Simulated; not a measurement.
The californium ion Cf5+, 93 electrons, occupied as [Rn] 5f7. All-electron calculation, scalar-relativistic Kohn-Sham, exchange-only LDA, spin-polarised, spherical densities, point nucleus; open shells are filled with parallel spins first (spin-orbit coupling, left out, can overturn this in heavy ions). Program: a radial shooting solver on a logarithmic mesh with Libxc functionals.

X-ray form factor f0, the Fourier transform of the density (f0(0) = 93):

sin(theta)/lambda (1/angstrom),f0 (electrons)
0.05,92.230
0.1,90.031
0.15,86.698
0.2,82.629
0.25,78.226
0.3,73.815
0.4,65.744
0.5,59.050
0.6,53.539
0.8,44.864
1,38.281
1.25,31.979
1.5,26.961
2,19.543

Cost: the run behind this took 0.38 s of wall time on one thread (processor not recorded).
